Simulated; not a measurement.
C2H9Al2GaS at its PBE0-D4/def2-TZVP geometry, where that method's forces vanish. Charge 0, multiplicity 1. The bonds changed during the relaxation, so this is another structure than the one it started from.

```xyz
15

Al    0.3603   -0.8803    0.9202
C    -0.1314   -2.2544   -0.4020
Ga    0.4022   -0.9349   -1.7532
C    -0.1472    0.6382   -0.5902
Al   -0.6909    1.4909    1.2530
S     0.3008    2.3640   -0.9918
H     1.8546   -0.7067    1.4249
H    -0.7508   -0.2453    2.0062
H     0.3170   -3.2455   -0.4176
H    -1.2232   -2.3516   -0.4535
H     1.1539   -0.7892   -3.1093
H    -1.2275    0.5932   -0.8257
H    -2.2160    1.9032    1.2157
H     0.4765    2.0616    2.1554
H     1.5217    2.3567   -0.4322
```

Q: What forces (eV/Å) does ωB97M-V/def2-TZVPP give on these atoms? (An estimate is asked.)

A: The calculation gave: 
```
Al1  0.092 -0.080  0.089
C2  -0.007 -0.024 -0.020
Ga3  0.083  0.015 -0.097
C4  -0.105 -0.127  0.054
Al5 -0.116  0.148  0.147
S6   0.160  0.142 -0.072
H7  -0.139 -0.009 -0.051
H8   0.071 -0.026 -0.067
H9  -0.043  0.082  0.005
H10  0.073  0.005  0.002
H11 -0.092 -0.013  0.131
H12  0.069 -0.011  0.013
H13  0.162 -0.036  0.000
H14 -0.112 -0.068 -0.100
H15 -0.095  0.002 -0.034
```

Wall-clock times of runs on this molecule (15 atoms): PBE0-D4/def2-TZVPP single point, 7 s; B97M-V/def2-TZVPP single point, 8 s; wB97M-V/def2-TZVPP single point, 15 s; PBE0-D4/def2-TZVP relaxation, 42 s; PBE0-D4/def2-TZVP vibrational analysis, 2.3 min. They ran on one NVIDIA H100 GPU, with 2 threads of AMD EPYC 7R13. The hosts and some GPUs were shared with other jobs. The program was a development build.
